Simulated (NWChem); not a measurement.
```
              SMILES        formula  geometry optimised at
-  -----------------  -------------  ---------------------
A     [SiH3][Be][S]C       CH6BeSSi          PBE0/def2-SVP
B  [F][Sb]([OH])[OH]        SbH2O2F          PBE0/def2-SVP
C         [I][Sn][F]  SnIF, singlet          PBE0/def2-SVP
D           [GeH][I]  GeHI, singlet          PBE0/def2-SVP
```

### Question
Rank by static isotropic polarisability, lowest first, as NWChem gives it at BHandHLYP/def2-SVPD; def2 core potentials past Kr. Flexible species stand in one conformer each, which need not be the lowest.

### Answer
B (45.0 bohr³), D (71.8 bohr³), C (77.6 bohr³), A (81.4 bohr³)
